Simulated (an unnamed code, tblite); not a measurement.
Cost and result up the ladder for (Cl2In-mu-OiPr)2 (C6H14Cl4In2O2) (28 atoms). Charge 0, multiplicity 1. Geometry: PBE-D4/def2-SVP.

```xyz
28

In   -0.577   -1.092    1.387
Cl   -2.280   -0.087    2.676
Cl    0.303   -3.190    2.004
O     0.946    0.298    0.787
C     2.212    0.507    1.458
C     2.734    1.887    1.078
C     2.000    0.336    2.958
In    0.686    0.374   -1.346
Cl    2.486   -0.732   -2.389
Cl   -0.127    2.432   -2.167
O    -0.891   -0.957   -0.737
C    -2.136   -1.113   -1.463
C    -3.112    0.008   -1.119
C    -1.809   -1.190   -2.950
H     2.930   -0.268    1.102
H     3.718    2.080    1.550
H     2.878    1.972   -0.021
H     2.024    2.676    1.398
H     2.944    0.510    3.512
H     1.674   -0.700    3.195
H     1.239    1.053    3.331
H    -2.558   -2.092   -1.137
H    -4.077   -0.140   -1.645
H    -3.317    0.040   -0.030
H    -2.697    0.990   -1.426
H    -1.065   -1.985   -3.153
H    -2.720   -1.403   -3.545
H    -1.409   -0.215   -3.308
```

The unnamed code on 2 threads of AMD EPYC 7R13 on a shared host and a share (18 GiB) of an NVIDIA H100 80GB HBM3; xTB runs through tblite on one thread. Times are rough, summed over both states, and most runs start from the orbitals of an earlier one. PBE0-D4/def2-TZVP serves as the yardstick here, not as an exact answer. The other state is a triplet.

In the def2 sets In takes a core potential; there is no spin–orbit coupling. The xTB rows come from tblite. Single mean-field runs in def2-TZVP are fitted with def2-universal-jkfit. HOMO above LUMO, or a gap near zero within one spin, warns that the state may not be the lowest or that an electron is smeared out.

xTB has no spin-polarisation term.

```
                            level  functions  vertical triplet (eV)  difference from PBE0-D4/def2-TZVP (eV)                                  remarks
                         GFN1-xTB        114                   3.65                                   -1.27                                        –
                         GFN2-xTB        100                   2.89                                   -2.03                                        –
r2SCAN-D4/def2-TZVP (with forces)        580                   4.31                                   -0.61  gap within one spin near zero (triplet)
                 PBE-D4/def2-TZVP        580                   3.88                                   -1.04  gap within one spin near zero (triplet)
                PBE0-D4/def2-TZVP        580                   4.92                                    0.00                                        –
```

(1) Estimate how long each takes.

Results:

(1) PBE-D4/def2-TZVP 22 s; PBE0-D4/def2-TZVP 28 s; r2SCAN-D4/def2-TZVP (with forces) 31 s. On shared hardware such times vary by a factor of up to 3.

Wall time of the runs with 28 atoms in the input: PBE-D4/def2-TZVP single point in the unnamed code (2 runs), 7 to 15 s each on one NVIDIA H100 GPU, with 2 threads; PBE0-D4/def2-TZVP single point in the unnamed code (2 runs), 5 to 23 s each on one NVIDIA H100 GPU, with 2 threads; r2SCAN-D4/def2-TZVP single point in the unnamed code (2 runs), 9.5 to 21 s each on one NVIDIA H100 GPU, with 2 threads. They ran on 2 threads of AMD EPYC 7R13, plus one NVIDIA H100 GPU. Each time covers all that its run computed. The machines and some GPUs were shared, and the unnamed code was a development build.
